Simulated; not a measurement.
## Nudged elastic band run: ClGaH₅Si

Input file:

```yaml
crystal:
  periodic: [false, false, false]
  atoms:
    - { symbol: Ga, position_ang: [-0.001589, 0.000219, -0.523651] }
    - { symbol: Cl, position_ang: [-0.00437, 0.000862, 1.635893] }
    - { symbol: H, position_ang: [1.410154, 0.0, -1.184079] }
    - { symbol: H, position_ang: [-1.411616, 1.7e-05, -1.18773] }
    - { symbol: Si, position_ang: [0.004718, -0.000716, 5.48547] }
    - { symbol: H, position_ang: [-0.767289, -1.196485, 5.94066] }
    - { symbol: H, position_ang: [1.421099, -0.067185, 5.95712] }
    - { symbol: H, position_ang: [-0.651107, 1.263286, 5.938517] }
magnetization:
  spin_polarized: true
  initial_magnetization: 1
basis:
  gaussian: { orbitals: def2-SVP }
hamiltonian:
  xc: pbe0
neb:
  order_check: false
  images: 8
  f_tol: 0.03
  max_iterations: 60
  climbing: false
  final_atoms:
    - { symbol: Ga, position_ang: [-0.00054805, 0.00075695, -0.81441411] }
    - { symbol: Cl, position_ang: [0.00138981, -0.00020212, 3.27735884] }
    - { symbol: H, position_ang: [1.38057515, -0.00031129, -1.61781515] }
    - { symbol: H, position_ang: [-1.38136986, -0.00026293, -1.61833108] }
    - { symbol: Si, position_ang: [0.00020282, -2.911e-05, 5.34689187] }
    - { symbol: H, position_ang: [-0.76125302, -1.18546935, 5.82918194] }
    - { symbol: H, position_ang: [1.40716675, -0.06642984, 5.83029132] }
    - { symbol: H, position_ang: [-0.64616359, 1.25194568, 5.82903638] }
  initial_path:
    images:
      - { positions_ang: [[-0.001589, 0.000219, -0.523651], [-0.00437, 0.000862, 1.635893], [1.410154, 0.0, -1.184079], [-1.411616, 1.7e-05, -1.18773], [0.004718, -0.000716, 5.48547], [-0.767289, -1.196485, 5.94066], [1.421099, -0.067185, 5.95712], [-0.651107, 1.263286, 5.938517]] }
      - { positions_ang: [[-0.00122898, 0.00016832, -0.40728411], [-0.00339822, 0.0006702, 1.82569456], [1.39892865, -2.58e-06, -1.09539137], [-1.40004801, 1.065e-05, -1.09823785], [0.00366414, -0.00055541, 5.35981], [-0.76203142, -1.18795317, 5.82215674], [1.41078147, -0.0666754, 5.83496349], [-0.64666763, 1.25433538, 5.82048855]] }
      - { positions_ang: [[-0.00086896, 0.00011764, -0.29091722], [-0.00242644, 0.0004784, 2.01549611], [1.3877033, -5.15e-06, -1.00670374], [-1.38848003, 4.31e-06, -1.0087457], [0.00261028, -0.00039482, 5.23415], [-0.75677384, -1.17942134, 5.70365348], [1.40046395, -0.0661658, 5.71280698], [-0.64222827, 1.24538477, 5.7024601]] }
      - { positions_ang: [[-0.00050894, 6.695e-05, -0.17455033], [-0.00145465, 0.0002866, 2.20529767], [1.37647796, -7.73e-06, -0.91801612], [-1.37691204, -2.04e-06, -0.91925355], [0.00155642, -0.00023422, 5.10849], [-0.75151625, -1.17088951, 5.58515021], [1.39014642, -0.0656562, 5.59065047], [-0.6377889, 1.23643415, 5.58443165]] }
      - { positions_ang: [[-0.00014892, 1.627e-05, -0.05818344], [-0.00048287, 9.479e-05, 2.39509922], [1.36525261, -1.031e-05, -0.82932849], [-1.36534406, -8.39e-06, -0.8297614], [0.00050256, -7.363e-05, 4.98283], [-0.74625867, -1.16235768, 5.46664695], [1.3798289, -0.0651466, 5.46849396], [-0.63334953, 1.22748354, 5.4664032]] }
      - { positions_ang: [[-3.326e-05, 7.604e-05, -0.09049046], [0.00015711, -2.344e-05, 2.57748432], [1.36196607, -4.49e-05, -0.87752139], [-1.36198338, -3.949e-05, -0.87760596], [8.7e-07, 2.69e-06, 4.96743243], [-0.74558801, -1.16113372, 5.4542605], [1.37828087, -0.06506269, 5.45440188], [-0.63280026, 1.2262235, 5.45423869]] }
      - { positions_ang: [[-0.00016196, 0.00024627, -0.27147137], [0.00046528, -6.811e-05, 2.75245295], [1.36661834, -0.00011149, -1.06259483], [-1.36683, -9.535e-05, -1.06278724], [5.136e-05, -5.26e-06, 5.06229729], [-0.74950426, -1.16721763, 5.54799086], [1.38550234, -0.06540448, 5.54837424], [-0.6361411, 1.23265405, 5.54793811]] }
      - { positions_ang: [[-0.00029065, 0.0004165, -0.45245229], [0.00077346, -0.00011278, 2.92742158], [1.37127061, -0.00017809, -1.24766827], [-1.37167662, -0.00015121, -1.24796852], [0.00010184, -1.321e-05, 5.15716215], [-0.75342051, -1.17330153, 5.64172122], [1.39272381, -0.06574627, 5.6423466], [-0.63948193, 1.23908459, 5.64163753]] }
      - { positions_ang: [[-0.00041935, 0.00058672, -0.6334332], [0.00108163, -0.00015745, 3.10239021], [1.37592288, -0.00024469, -1.43274171], [-1.37652324, -0.00020707, -1.4331498], [0.00015233, -2.116e-05, 5.25202701], [-0.75733677, -1.17938544, 5.73545158], [1.39994528, -0.06608805, 5.73631896], [-0.64282276, 1.24551513, 5.73533695]] }
      - { positions_ang: [[-0.00054805, 0.00075695, -0.81441411], [0.00138981, -0.00020212, 3.27735884], [1.38057515, -0.00031129, -1.61781515], [-1.38136986, -0.00026293, -1.61833108], [0.00020282, -2.911e-05, 5.34689187], [-0.76125302, -1.18546935, 5.82918194], [1.40716675, -0.06642984, 5.83029132], [-0.64616359, 1.25194568, 5.82903638]] }
```

Run as:

```bash
$ dft run input.yaml --threads 4 --pin off --max-ram 5120MiB --backend cpu --events-out ev --progress --plain --runs-dir out
```

Output, in part (warnings, iteration lines, the closing report on the highest movable image, with atoms numbered from 0):

```
NEB end point (image 0): max|allowed force component| = 5.668e-3 eV/Å (the criterion of neb.relax_end_points is 1.000e-2)
NEB end point (image 9): max|allowed force component| = 1.454e-2 eV/Å (the criterion of neb.relax_end_points is 1.000e-2)
NEB iter   1: max|band force component| = 1.978e0 eV/Å  barrier→ = 0.6675 eV  barrier← = 0.5459 eV  Δτ_max = 0.1809 Å  (292 SCF iters)
NEB iter   2: max|band force component| = 1.556e0 eV/Å  barrier→ = 0.5265 eV  barrier← = 0.4049 eV  Δτ_max = 0.2000 Å  (240 SCF iters)
NEB iter   3: max|band force component| = 3.878e0 eV/Å  barrier→ = 0.7767 eV  barrier← = 0.6551 eV  Δτ_max = 0.0998 Å  (225 SCF iters)
NEB iter   4: max|band force component| = 4.030e-1 eV/Å  barrier→ = 0.5707 eV  barrier← = 0.4491 eV  Δτ_max = 0.0331 Å  (222 SCF iters)
NEB iter   5: max|band force component| = 1.509e-1 eV/Å  barrier→ = 0.5409 eV  barrier← = 0.4193 eV  Δτ_max = 0.0120 Å  (202 SCF iters)
NEB iter   6: max|band force component| = 3.240e-2 eV/Å  barrier→ = 0.5384 eV  barrier← = 0.4168 eV  Δτ_max = 0.0026 Å  (190 SCF iters)
NEB iter   7: max|band force component| = 7.793e-3 eV/Å  barrier→ = 0.5375 eV  barrier← = 0.4159 eV  Δτ_max = 0.0000 Å  (423 SCF iters)
Total energy: -72830.75590222 eV, -2676.4809129473 hartree
Atom 0 at    -0.000263     0.000817     0.048003 Å, force    -0.000162    -0.001583     0.135036 eV/Å
Atom 1 at    -0.000112     0.000812     2.411190 Å, force    -0.002585     0.001708    -1.053139 eV/Å
Atom 2 at     1.378812    -0.000522    -0.729158 Å, force    -0.014544     0.000523     0.197284 eV/Å
Atom 3 at    -1.379160    -0.000493    -0.729464 Å, force     0.014313     0.000516     0.197026 eV/Å
Atom 4 at     0.000853    -0.000268     4.948021 Å, force     0.002361    -0.000931     0.208548 eV/Å
Atom 5 at    -0.770928    -1.200420     5.370438 Å, force    -0.017930    -0.027601     0.103548 eV/Å
Atom 6 at     1.425142    -0.067389     5.373118 Å, force     0.033663    -0.001580     0.109074 eV/Å
Atom 7 at    -0.654344     1.267462     5.370052 Å, force    -0.015117     0.028948     0.102623 eV/Å
Dipole moment:     0.000009     0.000319    -0.298201 e Å
```

It converged. No image climbed, so the highest image needn't sit at the top of the path.

Final band (atoms are numbered from 1 in the order of the input):

```json
{"image": "0", "path coordinate (Å)": "0.00", "energy (kJ/mol)": "0.0", "Ga1–Cl2 (Å)": "2.16", "Cl2–Si5 (Å)": "3.85"}
{"image": "1", "path coordinate (Å)": "0.42", "energy (kJ/mol)": "0.8", "Ga1–Cl2 (Å)": "2.16", "Cl2–Si5 (Å)": "3.56"}
{"image": "2", "path coordinate (Å)": "0.84", "energy (kJ/mol)": "4.3", "Ga1–Cl2 (Å)": "2.16", "Cl2–Si5 (Å)": "3.28"}
{"image": "3", "path coordinate (Å)": "1.27", "energy (kJ/mol)": "14.1", "Ga1–Cl2 (Å)": "2.17", "Cl2–Si5 (Å)": "2.98"}
{"image": "4", "path coordinate (Å)": "1.69", "energy (kJ/mol)": "51.9", "Ga1–Cl2 (Å)": "2.36", "Cl2–Si5 (Å)": "2.54"}
{"image": "5", "path coordinate (Å)": "2.11", "energy (kJ/mol)": "33.9", "Ga1–Cl2 (Å)": "2.86", "Cl2–Si5 (Å)": "2.12"}
{"image": "6", "path coordinate (Å)": "2.53", "energy (kJ/mol)": "19.9", "Ga1–Cl2 (Å)": "3.19", "Cl2–Si5 (Å)": "2.08"}
{"image": "7", "path coordinate (Å)": "2.95", "energy (kJ/mol)": "14.3", "Ga1–Cl2 (Å)": "3.48", "Cl2–Si5 (Å)": "2.07"}
{"image": "8", "path coordinate (Å)": "3.37", "energy (kJ/mol)": "12.2", "Ga1–Cl2 (Å)": "3.79", "Cl2–Si5 (Å)": "2.07"}
{"image": "9", "path coordinate (Å)": "3.80", "energy (kJ/mol)": "11.7", "Ga1–Cl2 (Å)": "4.09", "Cl2–Si5 (Å)": "2.07"}
```

The run took 89 s on 4 threads of Intel(R) Xeon(R) CPU @ 2.60GHz (Ice Lake) (shared host), peak memory 0.34 GiB.
